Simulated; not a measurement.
Candidate structures and what became of them. Boric acid, drawn as OB(O)O. Multiplicity 1 throughout.

Start A:

```xyz
7

O     -0.8565    -0.7285    -0.0497
B      0.2639     0.0228    -0.0050
O      0.1304     1.3828     0.1233
O      1.4567    -0.6207    -0.0895
H     -1.6599    -0.2144     0.0220
H     -0.7581     1.7314     0.1749
H      1.4235    -1.5733    -0.1760
```
Charge 0, spin multiplicity 1.

A. torsions set: O1-B2-O3-H6 = 0 deg, O1-B2-O4-H7 = 0 deg
B. torsions set: O1-B2-O3-H6 = 180 deg, O1-B2-O4-H7 = 180 deg
C. torsions set: O1-B2-O3-H6 = 60 deg, O1-B2-O4-H7 = -60 deg
D. torsions set: O1-B2-O3-H6 = 180 deg, O1-B2-O4-H7 = -60 deg
E. torsions set: O1-B2-O3-H6 = 120 deg, O1-B2-O4-H7 = 180 deg
F. reference geometry (rough xTB geometry)
G. flat 2D drawing taken as the geometry

Question: From which guess does PBE/def2-TZVP, restricted as run reach the lowest energy?

Answer: D (final structure: same bonds; C3h; 180, 0).

|  | first stationary point | final structure | point group; torsions O1-B2-O3-H6, O1-B2-O4-H7 (°) | ΔE (kcal/mol) |
|---|---|---|---|---|
| A | minimum | same bonds | Cs; 0, 0 | 4.4 |
| B | minimum | same bonds | Cs; 180, -180 | 4.4 |
| C | minimum | same bonds | Cs; 0, 0 | 4.4 |
| D | minimum | same bonds | C3h; 180, 0 | 0.0 |
| E | minimum | same bonds | Cs; 180, 180 | 4.4 |
| F | minimum | same bonds | Cs; 180, 180 | 4.4 |
| G | minimum | same bonds | Cs; 180, 180 | 4.4 |

ΔE is the electronic energy of the final structure above the lowest one found. Bonds are judged by distance (1.2 times the sum of covalent radii, 1.32 for bridging hydrogen, 1.5 where pieces are held stiffly; atoms across a flat four-ring of two O, N, S or halogen bridges, and doubly bridged s-block atoms, are not joined). A few starts can't show that the lowest structure is among them.
